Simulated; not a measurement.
Start from `[F][Ga]([F])[SH]` and change one atom or group to get `[CH3][Ga]([F])[SH]`.

PBE0-D4/def2-TZVP geometries, multiplicity 1. Each molecule was computed in one conformer, which needn't be the lowest.

Scalar relativity is left out up to krypton.

```
                                                                                  property  `[F][Ga]([F])[SH]`
                                                       HOMO–LUMO gap (PBE/def2-TZVPP) / eV                4.72
                                                       HOMO energy (B3LYP/def2-TZVPP) / eV               -8.37
                                        size of the dipole moment (ωB97M-V/def2-TZVPP) / D                2.21
                                          size of the dipole moment (B3LYP/def2-TZVPP) / D                2.30
ideal-gas entropy at 298 K and 1 bar (rigid rotor, harmonic PBE0-D4/def2-TZVP) / J/(mol·K)                 328
                                            zero-point energy (PBE0-D4/def2-TZVP) / kJ/mol                36.1
```

Q: Give the same properties after the change, and the shifts. (An estimate is asked.)

A: The calculation gave: 
```
                                                                                  property  `[CH3][Ga]([F])[SH]`  shift
                                                       HOMO–LUMO gap (PBE/def2-TZVPP) / eV                  5.14   0.42
                                                       HOMO energy (B3LYP/def2-TZVPP) / eV                 -7.61   0.76
                                        size of the dipole moment (ωB97M-V/def2-TZVPP) / D                  3.34   1.13
                                          size of the dipole moment (B3LYP/def2-TZVPP) / D                  3.37   1.07
ideal-gas entropy at 298 K and 1 bar (rigid rotor, harmonic PBE0-D4/def2-TZVP) / J/(mol·K)                   360     32
                                            zero-point energy (PBE0-D4/def2-TZVP) / kJ/mol                 124.6   88.5
```

With PBE0 the HOMO rises by 0.75 eV and the LUMO rises by 0.95 eV, so the gap widens by about 0.20 eV. PBE moves the HOMO by 0.70 eV and ωB97M-V by 0.74 eV. The zero-point energy changes by 88.5 kJ/mol with +9 modes. Dipoles are sizes alone; their direction can turn. Modes under 60 cm⁻¹, often nearly free rotors, make the harmonic entropy too high.

B3LYP here is the variant with VWN-RPA as its local correlation; programs differ in this.

Positive LUMOs are unbound, so they and the gaps depend on the basis.

Wall-clock times of runs on species here (5 to 8 atoms): PBE0-D4/def2-TZVPP single point (2 runs), 2.1 to 2.4 s each; B97M-V/def2-TZVPP single point (2 runs), 4.6 to 8 s each; wB97M-V/def2-TZVPP single point (2 runs), 7.5 to 9 s each; PBE0-D4/def2-TZVP relaxation (2 runs), 18 to 90 s each; PBE0-D4/def2-TZVP vibrational analysis (2 runs), 53 to 93 s each. They ran on 2 to 4 threads of Arm Neoverse V1 (where recorded). Some hosts were shared, so the times are rough. The program was a development build.
